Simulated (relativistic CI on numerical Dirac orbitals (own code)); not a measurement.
Radial Dirac CI calculation of Os17+.

Command:

```sh
python run_levels.py task.json out
```

Input:

```
atom Os  Z=76  charge=17  electrons=59
nucleus A=192  rms_radius_fm=5.4126
hamiltonian dirac-coulomb  breit=on  qed=on  c_scale=1
orbitals kli  potential=per-configuration
slater_scale 1
correlation none
mixing on
grid step=0.0125 r_max=11.2
scf mixing=2.5 start=green max_iterations=76 tolerance=2e-08 node_fill=0.05
configurations
  [Kr] 4d10 4f12 5s
  [Kr] 4d10 4f13
  [Kr] 4d10 4f11 5s2
end
```

Output:

```
SCF 1: [Kr] 4d10 4f12 5s
 iter      energy (Ha)   residual   last orbital (Ha)
    1    -16919.064991   6.70e+00    -27.64333
    2    -13159.110645   2.77e+01     -5.27601
    3    -17139.499876   2.04e+00    -23.34584
    4    -17162.022351   1.49e+00    -19.73726
    5    -17165.918869   8.33e-01    -18.27087
    6    -17166.088908   7.48e-01    -17.99542
    7    -17166.441558   5.15e-01    -17.25848
    8    -17166.620356   2.78e-01    -16.45604
    9    -17166.701149   8.60e-03    -15.69684
   10    -17166.704562   4.18e-02    -15.82798
   11    -17166.702802   1.16e-02    -15.65235
   12    -17166.704236   5.61e-03    -15.66090
   13    -17166.704444   4.31e-03    -15.66255
   14    -17166.705052   1.23e-03    -15.66697
   15    -17166.705401   9.72e-04    -15.66988
   16    -17166.705336   5.47e-04    -15.66940
   17    -17166.705210   1.65e-04    -15.66864
   18    -17166.705288   2.26e-04    -15.66864
   19    -17166.705234   1.63e-05    -15.66871
   20    -17166.705239   5.29e-06    -15.66862
   21    -17166.705239   2.95e-06    -15.66864
   22    -17166.705238   6.81e-06    -15.66865
   23    -17166.705239   6.57e-07    -15.66864
   24    -17166.705239   2.07e-07    -15.66864
   25    -17166.705239   5.06e-09    -15.66864
SCF 2: [Kr] 4d10 4f13
 iter      energy (Ha)   residual   last orbital (Ha)
    1    -16906.986904   6.76e+00    -41.94513
    2    -13142.653297   2.80e+01     -6.01457
    3    -17137.926683   2.07e+00    -26.02293
    4    -17162.120660   1.46e+00    -22.31331
    5    -17166.095605   8.09e-01    -19.55726
    6    -17166.443906   5.98e-01    -18.55054
    7    -17166.734023   3.00e-01    -17.18776
    8    -17166.799927   4.23e-02    -16.00053
    9    -17166.796059   2.83e-02    -15.71714
   10    -17166.799918   1.21e-02    -15.76958
   11    -17166.800250   6.37e-05    -15.82546
   12    -17166.800242   1.02e-05    -15.82530
   13    -17166.800240   7.61e-08    -15.82527
   14    -17166.800241   5.29e-08    -15.82527
   15    -17166.800241   1.20e-08    -15.82527
SCF 3: [Kr] 4d10 4f11 5s2
 iter      energy (Ha)   residual   last orbital (Ha)
    1    -16930.390605   6.59e+00    -27.64333
    2    -13303.374557   2.70e+01     -5.76945
    3    -17141.517944   1.96e+00    -23.32203
    4    -17161.678265   1.47e+00    -19.77482
    5    -17165.492299   8.21e-01    -18.30282
    6    -17165.426795   8.48e-01    -18.39382
    7    -17166.155394   4.23e-01    -17.07547
    8    -17166.109413   4.55e-01    -17.15127
    9    -17166.345333   5.96e-02    -15.96995
   10    -17166.345901   3.74e-02    -15.92653
   11    -17166.344776   6.78e-03    -15.78033
   12    -17166.346113   9.95e-04    -15.79123
   13    -17166.346197   1.68e-03    -15.79239
   14    -17166.346037   3.62e-04    -15.79048
   15    -17166.345978   4.44e-05    -15.79000
   16    -17166.345980   3.00e-05    -15.78997
   17    -17166.345976   2.27e-07    -15.78993
   18    -17166.345976   2.03e-07    -15.78993
   19    -17166.345976   5.11e-08    -15.78993
   20    -17166.345976   1.18e-08    -15.78993
orbital energies (Ha): 4s -37.3866  4p1/2 -33.5978  4p3/2 -30.6623  4d3/2 -24.4263  4d5/2 -23.8695  4f5/2 -15.8937  4f7/2 -15.7739  5s -15.6686
configuration averages (Ha): Dirac-Coulomb, Breit, QED
  4f12 5s                     -17166.705239   18.811293   12.855113
  4f13                        -17166.800241   18.797377   12.842972
  4f11 5s2                    -17166.345976   18.825636   12.867511
levels: no., configuration, term, J, E (cm-1), weight
   1 4f12 5s                4H   13/2             0.0  0.99
   2 4f13                   2F*  7/2           6807.7  0.99
   3 4f12 5s                4H   11/2          8359.5  0.65
   4 4f12 5s                4F   9/2          12091.3  0.69
   5 4f12 5s                2G   7/2          17162.5  0.40
   6 4f12 5s                4H   9/2          24368.5  0.84
   7 4f12 5s                2H   11/2         28014.4  0.65
   8 4f13                   2F*  5/2          29435.9  0.99
   9 4f12 5s                4F   7/2          31863.3  0.51
  10 4f12 5s                4F   5/2          33732.2  0.85
  11 4f12 5s                4F   3/2          34256.3  0.73
  12 4f12 5s                2G   9/2          37137.4  0.40
  13 4f12 5s                2F   7/2          40814.3  0.55
  14 4f12 5s                2F   5/2          45139.3  0.61
lowest total energy -17135.239223 Ha
end: converged
```

Against the reference input this run has: SCF mixing 2.5. The reference run ends at -17135.239223 Ha with Breit and QED terms. The iteration limit was 76 against 150. The change (SCF mixing 2.5) leaves the energy and the levels as they were.

Levels that differ in their count of f electrons can be misplaced by tens of thousands of cm⁻¹.
